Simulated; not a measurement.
Reactions of C$_{2}$H$_{9}$AsSi, SMILES `C[AsH]C[SiH3]`.

Isolated molecules relaxed with PBE0-D4/def2-TZVP; ΔE leaves out vibrations. CCSD(T)/CBS adds triple-zeta CCSD(T) − MP2 to the extrapolated MP2 energy (def2 sets, frozen cores). This one scheme is used for every species. Triplets are unrestricted, without spin–orbit coupling. For As outer-core shells are correlated without core-valence functions, which leaves a few kJ/mol of doubt a bond. Scalar relativity is left out up to krypton. One conformer a species, not always the lowest.

Order these by ΔE at CCSD(T)/CBS, lowest first. (Best estimate.)
A. `C[AsH]C[SiH3]` → `[SiH3]C[AsH2]` + `[CH2]` (triplet)
B. `C[AsH]C[SiH3]` + `CC(=N)BO` → `C/N=C(\C)BO` + `[SiH3]C[AsH2]`
C. `C[AsH]C[SiH3]` → `CC[AsH][SiH3]`
D. `C[AsH]C[SiH3]` + `FC[C]1=[CH][AlH]1` → `FC[C]1=[C]([SiH3])[AlH]1` + `C[AsH]C`
E. `C[AsH]C[SiH3]` + `C=CS` → `C=CS[SiH3]` + `C[AsH]C`
F. `C[AsH]C[SiH3]` + `BN[SiH3]` → `BN([SiH3])[SiH3]` + `C[AsH]C`
G. `C[AsH]C[SiH3]` + BH₃ → `B[AsH]C[SiH3]` + CH₄

G (-66.3 kJ/mol), E (-54.0 kJ/mol), F (-39.5 kJ/mol), D (-21.0 kJ/mol), C (-9.4 kJ/mol), B (+38.0 kJ/mol), A (+450.2 kJ/mol).

Largest T1 diagnostic: 0.014, for `B[AsH]C[SiH3]`.

Wall times of runs on species here (3 to 14 atoms): PBE0-D4/def2-TZVP relaxation (16 runs), 0.85 s to 2.7 min each; PBE0-D4/def2-TZVP vibrational analysis (13 runs), 1.7 s to 4.7 min each. They ran on 2 to 4 threads of various AMD EPYC, Arm Neoverse and Intel Xeon processors (where recorded). Some hosts were shared, so the times are rough. The program was a development build.
